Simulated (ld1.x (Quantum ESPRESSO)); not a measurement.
## BLYP RRKJ dataset for Pu, fully relativistic all-electron reference.

The input file (ld1.x (Quantum ESPRESSO) 7.5):

```
&input
   title='Pu', zed=94., rel=2, dft='BLYP', iswitch=3,
   config='[Rn] 5f6 6d0 7s1 7p0', rel_dist='average',
   nld=7, rlderiv=3.65, eminld=-3.0, emaxld=5.0, deld=0.02
 /
 &inputp
   pseudotype=2, tm=.false., lloc=1,
   nlcc=.true., rcore=0.80,
   file_pseudopw='Pu.UPF', file_wfcaegen='ae.wfc', file_wfcncgen='nc.wfc', file_beta='beta', file_chi='chi'
 /
4
7S  1  0   1.00   0.00  2.65  2.65  0.0
6D  3  2   0.00   0.00  3.35  3.35  0.0
5F  4  3   6.00   0.00  1.35  1.35  0.0
7P  2  1   0.00   0.00  3.15  3.15  0.0
 &test
   configts(1)='5f6 6d0 7s1 7p0'
 /
```

Command:

```bash
ld1.x < Pu.in > Pu.out
```

The program printed (shortened: banner, matrices, multipoles, cross overlaps and the repeated all-electron block are left out):

```
[... start of the log left out ...]
     --------------------- Generating NC pseudopotential ---------------------

      Generating local pot.: lloc=1, j= 0.50, matching radius rcloc =   3.1500

      Generating local pot.: lloc=1, j= 1.50, matching radius rcloc =   3.1500

      Computing core charge for nlcc:

       r > 0.80 : true rho core
       r < 0.80 : rho core = a sin(br)/r    a=  56.87  b=   3.03

      Integrated core pseudo-charge :  30.85

     Fully relativistic calculation: |psi|^2

     Wfc 7S LC norm =  0.99995759 SC norm =  0.00004074 missing  0.00000166

     Wfc 6D LC norm =  0.99993473 SC norm =  0.00006524 missing  0.00000003

     Wfc 6D LC norm =  0.99994249 SC norm =  0.00005485 missing  0.00000267

     Wfc 5F LC norm =  0.99966429 SC norm =  0.00033571 missing  0.00000000

     Wfc 5F LC norm =  0.99968423 SC norm =  0.00031549 missing  0.00000028
     Message from routine compute phi:
     negative determinant

      ld=   0.495606 f2ae -0.530988 faenor  0.166190
           0        1294        1293   100.15362105061992

 %%%%%%%%%%%%%%%%%%%%%%%%%%%%%%%%%%%%%%%%%%%%%%%%%%%%%%%%%%%%%%%%%%%%%%%%%%%%%%
     Error in routine compute_chi (1):
     n is too large
 %%%%%%%%%%%%%%%%%%%%%%%%%%%%%%%%%%%%%%%%%%%%%%%%%%%%%%%%%%%%%%%%%%%%%%%%%%%%%%

     stopping ...
```

The run stopped because the Bessel-function wave could not be built (negative determinant in compute_phi), and the routine for χ then failed on it.

The run took about 0.3 s on one core of a shared server CPU.
